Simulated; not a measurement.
Results of a calculation; reference values are marked as such.
Charge is removed step by step from the 7p level of Ts, starting from [Rn] 5f14 6d10 7s2 7p5. Level of theory: scalar-relativistic Kohn-Sham, LDA (Slater exchange, Perdew-Wang correlation), spin-unpolarised, spherical densities, point nucleus (a radial shooting solver on a logarithmic mesh with Libxc functionals).

removed (e)  E - E(0) (eV)  eigenvalue (eV)  E minus straight line (eV)
0                    0.000           -6.343                       0.000
0.25                 1.800           -8.077                      -0.675
0.5                  4.040           -9.870                      -0.909
0.75                 6.736          -11.717                      -0.688
1                    9.898          -13.614                       0.000

Removing the whole electron costs 9.898 eV by Delta-SCF, against 6.343 eV from minus the eigenvalue at the starting occupation. Slater's transition state (half an electron removed) gives 9.870 eV. Integrating minus the eigenvalue over the occupation (Janak's theorem) gives 9.906 eV. In this scalar-relativistic scheme the density is built from large components alone, so the theorem holds only approximately. The mean slope of the eigenvalue, de/dn, is 7.27 eV per electron.

Time and hardware: 5 timed runs behind this took 0.27 to 0.28 s of wall time each (median 0.27 s), on one thread (processor not recorded).
